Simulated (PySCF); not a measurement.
Isomers of C4H14O2Si2.

All values: PBE0/pcSseg-1 (PySCF) at GFN2-xTB geometries, gas phase, one conformer each.

Question: Rank by dipole moment, lowest first.
A. `[CH3:1][O:2][SiH2:3][O:4][C@@H:5]([CH3:6])[CH2:7][SiH3:8]` with C1–O2–Si3–O4 177°, O2–Si3–O4–C5 175°, Si3–O4–C5–C6 145°, O4–C5–C7–Si8 -48°
B. `[CH3:1][O:2][SiH2:3][O:4][CH2:5][C@@H:6]([CH3:7])[SiH3:8]` with C1–O2–Si3–O4 176°, O2–Si3–O4–C5 52°, Si3–O4–C5–C6 -168°, O4–C5–C6–C7 -160°
C. `[CH3:1][CH2:2][Si@@H:3]([O:4][CH3:5])[O:6][SiH2:7][CH3:8]` with C1–C2–Si3–O4 -58°, C2–Si3–O4–C5 169°, C2–Si3–O6–Si7 -57°, Si3–O6–Si7–C8 -49°

Answer: C (1.24 D), A (1.84 D), B (2.43 D).

Question: Rank by the highest IAO charge on any atom, highest value first.
A. `[CH3:1][CH2:2][Si@@H:3]([O:4][CH3:5])[O:6][SiH2:7][CH3:8]` with C1–C2–Si3–O4 -58°, C2–Si3–O4–C5 169°, C2–Si3–O6–Si7 -57°, Si3–O6–Si7–C8 -49°
B. `[CH3:1][O:2][CH2:3][Si@@H:4]([CH3:5])[O:6][SiH2:7][CH3:8]` with C1–O2–C3–Si4 -174°, O2–C3–Si4–C5 -62°, C3–Si4–O6–Si7 -40°, Si4–O6–Si7–C8 -46°
C. `[CH3:1][O:2][SiH2:3][O:4][C@@H:5]([CH3:6])[CH2:7][SiH3:8]` with C1–O2–Si3–O4 177°, O2–Si3–O4–C5 175°, Si3–O4–C5–C6 145°, O4–C5–C7–Si8 -48°

Answer: A (+1.318 e), C (+1.229 e), B (+1.164 e).

All values together:

```
                   SMILES  μ (D)  HOMO (eV)  LUMO (eV)  lowest IAO charge (e)  highest IAO charge (e)  lowest Hirshfeld charge (e)  highest Hirshfeld charge (e)
CO[SiH2]OC[C@@H](C)[SiH3]   2.43      -8.01       0.85             -0.651 (O)             +1.220 (Si)                   -0.230 (O)                   +0.445 (Si)
    CC[Si@@H](OC)O[SiH2]C   1.24      -7.81       0.79             -0.883 (O)             +1.318 (Si)                   -0.303 (O)                   +0.464 (Si)
    COC[Si@@H](C)O[SiH2]C   1.90      -7.54       0.90             -0.878 (O)             +1.164 (Si)                   -0.305 (O)                   +0.432 (Si)
CO[SiH2]O[C@@H](C)C[SiH3]   1.84      -8.00       0.51             -0.645 (O)             +1.229 (Si)                   -0.225 (O)                   +0.436 (Si)
```

Conformers: `[CH3:1][O:2][SiH2:3][O:4][CH2:5][C@@H:6]([CH3:7])[SiH3:8]` with C1–O2–Si3–O4 176°, O2–Si3–O4–C5 52°, Si3–O4–C5–C6 -168°, O4–C5–C6–C7 -160°; `[CH3:1][CH2:2][Si@@H:3]([O:4][CH3:5])[O:6][SiH2:7][CH3:8]` with C1–C2–Si3–O4 -58°, C2–Si3–O4–C5 169°, C2–Si3–O6–Si7 -57°, Si3–O6–Si7–C8 -49°; `[CH3:1][O:2][CH2:3][Si@@H:4]([CH3:5])[O:6][SiH2:7][CH3:8]` with C1–O2–C3–Si4 -174°, O2–C3–Si4–C5 -62°, C3–Si4–O6–Si7 -40°, Si4–O6–Si7–C8 -46°; `[CH3:1][O:2][SiH2:3][O:4][C@@H:5]([CH3:6])[CH2:7][SiH3:8]` with C1–O2–Si3–O4 177°, O2–Si3–O4–C5 175°, Si3–O4–C5–C6 145°, O4–C5–C7–Si8 -48°.

Run times: 4 timed runs behind this (PBE0/pcSseg-1 NMR shielding; inputs of 22 atoms) took 41 s to 2.2 min of wall time each, on one thread of Arm Neoverse V1 or Intel Xeon at 2.5 GHz. The hosts were shared with other jobs.
